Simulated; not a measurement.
Computed with an electronic-structure code on PBE0-D4/def2-TZVP structures; ΔE is electronic, products minus reactants. CCSD(T)/CBS is the MP2 limit (def2-TZVPP, def2-QZVPP) plus CCSD(T) − MP2 in def2-TZVPP, frozen cores. For Se, Ti outer-core shells are correlated without core-valence functions, which leaves a few kJ/mol of doubt a bond. Scalar relativity is left out up to krypton. One conformer a species, not always the lowest.

`C#[C][Ti]([F])([Cl])[Cl]` + `[OH][Ti]([F])([F])[SeH]` → `[F][Ti]([Cl])([Cl])[SeH]` + `C#[C][Ti]([OH])([F])[F]`  (redistribution)

| species | CCSD(T)/CBS(def2) energy (Eh) |
| --- | --- |
| `C#[C][Ti]([F])([Cl])[Cl]` | -1945.11119 |
| `[OH][Ti]([F])([F])[SeH]` | -3525.81960 |
| `[F][Ti]([Cl])([Cl])[SeH]` | -4269.81265 |
| `C#[C][Ti]([OH])([F])[F]` | -1201.12065 |

Question: Work out ΔE.

Answer: ΔE = (-4269.81265) + (-1201.12065) − (-1945.11119) − (-3525.81960) = -0.00251 Eh = -6.6 kJ/mol.

Largest T1 diagnostic among the species: 0.024, so the coupled-cluster value is less sure than usual.

In def2-TZVPP, CCSD(T) changes the Hartree–Fock value by −5.4 kJ/mol (the triples alone add −1.5 kJ/mol) and MP2 changes it by −9.6 kJ/mol.

Wall-clock times of runs on species here: CCSD(T)/def2-TZVPP single point (4 runs), 3.8 s to 5.6 min each. They ran on 2 to 4 threads of various AMD EPYC and Arm Neoverse processors, plus one NVIDIA H100 GPU for one of the runs. Shared hosts and GPUs; development build.
